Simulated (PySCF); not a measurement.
PySCF was given this input:
```python
from pyscf import gto, scf, dft

mol = gto.Mole()
mol.atom = '''
    F    -1.576872   -0.883978    0.675970
    B    -0.856332   -0.050030   -0.042943
    F    -1.593570    0.698751   -0.834960
    B     0.856332    0.050030    0.042943
    F     1.668795   -0.660205   -0.710020
    F     1.501647    0.845432    0.869010
'''
mol.basis = '3-21g'
mol.charge = 0
mol.spin = 0
mol.verbose = 4
mol.build()

mf = dft.RKS(mol)
mf.xc = 'm06'
mf.kernel()
mf.analyze()
```

Q: Estimate the number of basis functions that M06/3-21G run with PySCF returns for this input.

A: 54

Q: Predict the HOMO-LUMO gap from M06/3-21G.

A: 9.32 eV

Q: Estimate the nuclear repulsion energy that M06/3-21G returns for this input.

A: 203.2642 Eh

Q: What is the computed dipole moment (M06/3-21G)?

A: 0.00 D

Q: What is the computed total energy (M06/3-21G)?

A: -446.7967 Eh

Q: What HOMO energy does M06/3-21G give?

A: -9.85 eV
